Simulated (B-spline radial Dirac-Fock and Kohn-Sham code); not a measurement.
The Md atom: differential elastic cross section for electrons at 206 eV

The computed values come from a B-spline atomic structure program: relativistic (Dirac) partial waves in the static field of the Dirac-Fock atom with Furness-McCarthy exchange, without polarisation or absorption potentials. Below a few hundred eV the neglected polarisation potential matters, most of all at small angles.

Input file task.json (cfg lists n, l and occupation; rrms is the nuclear radius in fm):

```json
{"items": [{
  "Z": 101,
  "q": 0,
  "cfg": [[1, 0, 2], [2, 0, 2], [2, 1, 6], [3, 0, 2], [3, 1, 6], [3, 2, 10], [4, 0, 2], [4, 1, 6], [4, 2, 10], [4, 3, 14], [5, 0, 2], [5, 1, 6], [5, 2, 10], [5, 3, 13], [6, 0, 2], [6, 1, 6], [7, 0, 2]],
  "A": 258,
  "rrms": 5.8921,
  "do": "elastic",
  "energies": [[206.0, 0]],
  "theta": [0, 10, 20, 30, 40, 50, 60, 70, 80, 90, 100, 110, 120, 130, 140, 150, 160, 170, 180]
}]}
```

Run with: `python xray2_run.py task.json out`

```csv
θ (°),dσ/dΩ (Å²/sr),Sherman function
0,31.0,0.000
10,6.39,-0.012
20,0.646,-0.100
30,0.657,0.042
40,0.322,0.239
50,0.117,0.394
60,0.118,-0.162
70,0.147,-0.392
80,0.221,-0.218
90,0.284,-0.042
100,0.189,0.082
110,0.0357,0.464
120,0.0616,0.002
130,0.193,-0.075
140,0.158,-0.105
150,0.0308,-0.308
160,0.200,-0.011
170,0.688,0.001
180,0.966,0.000
```

The total elastic cross section is 4.41 Å², the first transport cross section 2.14 Å² and the second, weighted with (3/2) sin²θ, 2.25 Å². The mean deflection is ⟨1 − cos θ⟩ = 0.486, and 22 % of the collisions scatter beyond 90°.

On this grid of angles the cross section has minima near 20°, 50°, 110°, 150°, from interference among the few low partial waves with large phase shifts.

Phase shifts modulo π (rad) for κ = −1 to −5: -0.792, -0.262, 0.198, 0.182, -0.663.
